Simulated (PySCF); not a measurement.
What settings do to a single point of [AuF2]−

The sound run of [AuF2]− (singlet) uses PySCF 2.14.0, RKS B3LYP, Au def2-SVP with ECP60, F def2-SVP; non-relativistic Hamiltonian with scalar-relativistic core potentials where named; density fitting; no spin-orbit coupling, grid (50, 194), threshold 1e-8 Eh and 55 cycles, at the relaxed geometry:

```xyz
3

Au    0.0000    0.0000    0.0000
F     0.0000    0.0000    1.9711
F     0.0000    0.0000   -1.9711
```

There Au1 has a Mulliken charge of 0.02 e and the dipole about the centre of mass is 0.00 D. Each run below changes one thing and starts from free metal ions and neutral atoms unless it says otherwise; with 55 cycles, smearing, a level shift and second-order steps follow where DIIS fails, and their cycles count. Energy shifts count from the sound run.

```json
{"change": "grid (30, 86)", "outcome": "converged", "cycles": "11", "energy shift (eV)": "0.0959", "largest force component (eV/Å)": "0.54", "charge on Au1 (e)": "0.03", "dipole about the centre of mass (D)": "0.00"}
{"change": "threshold 1e-05", "outcome": "converged", "cycles": "8", "energy shift (eV)": "0.0000", "largest force component (eV/Å)": "0.00", "charge on Au1 (e)": "0.03", "dipole about the centre of mass (D)": "0.00"}
{"change": "start from a density of up to 30 smeared cycles (not counted)", "outcome": "converged", "cycles": "6", "energy shift (eV)": "0.0000", "largest force component (eV/Å)": "0.00", "charge on Au1 (e)": "0.02", "dipole about the centre of mass (D)": "0.00"}
```

(1) How does the run with this change end: charge changed by +1, spin kept, limit 79 cycles?

Forces carry noise of the integration grid, about 0.01 to 0.03 eV/Å.

Answers

(1) outcome refused.

Cost: 5 of the runs behind this (PySCF; inputs of 3 atoms) took 0.8 to 5.8 s of wall time each (median 1 s), on 2 threads of AMD EPYC 7B13 (Zen 3). The hosts were shared with other jobs.
